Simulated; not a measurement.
Results of a calculation; reference values are marked as such.
Zn4+, 26 electrons, occupied as [Ar] 3d8.

Code: a radial shooting solver on a logarithmic mesh with Libxc functionals. Model: Dirac Kohn-Sham, exchange-only B88, spin-unpolarised, spherical densities, point nucleus; open shells fill j = l - 1/2 first.

Energy parts (hartree):
part                   energy
total             -1790.37795
kinetic            1825.04082
electron-nucleus  -4258.64455
Hartree             711.91487
exchange            -68.68908

Orbitals (lengths in bohr, moments of r in powers of bohr; r(max) is where P^2 peaks):
orbital  occ.  eigenvalue (hartree)  <1/r>   r(max)      <r>
1s1/2       2             -352.5013  30.23  0.03291  0.05030
2s1/2       2             -45.01680  6.620   0.1894   0.2260
2p1/2       2             -39.94306  6.579   0.1501   0.1959
2p3/2       4             -39.06520  6.421   0.1530   0.1993
3s1/2       2              -7.09808  2.123   0.5854   0.6722
3p1/2       2              -5.48069  2.001   0.5826   0.6907
3p3/2       4              -5.36326  1.964   0.5905   0.7005
3d3/2       4              -2.65453  1.668   0.5477   0.7728
3d5/2       4              -2.63876  1.659   0.5502   0.7768

The highest occupied level is 3d5/2 at -71.804 eV. The density falls to 0.001 e/bohr^3 at r = 2.42 bohr. For comparison, the ionisation energy in NIST's Atomic Spectra Database is 83 eV (semi-empirical). In exact Kohn-Sham theory the highest level is minus the ionisation energy, but local and semilocal functionals leave it too shallow, through self-interaction and a potential that decays too fast; potentials with the right tail come closer. Summed over all electrons, <r^2> = 10.90 bohr^2, which gives a Langevin (diamagnetic) susceptibility term of -8.64 x 10^-6 cm^3/mol.

Beside tabulated values, note that spin-unpolarised runs miss the spin-polarisation part of the exchange energy of open shells.

Time and hardware: the calculation behind this took 0.12 s (wall time) on one thread (processor not recorded).
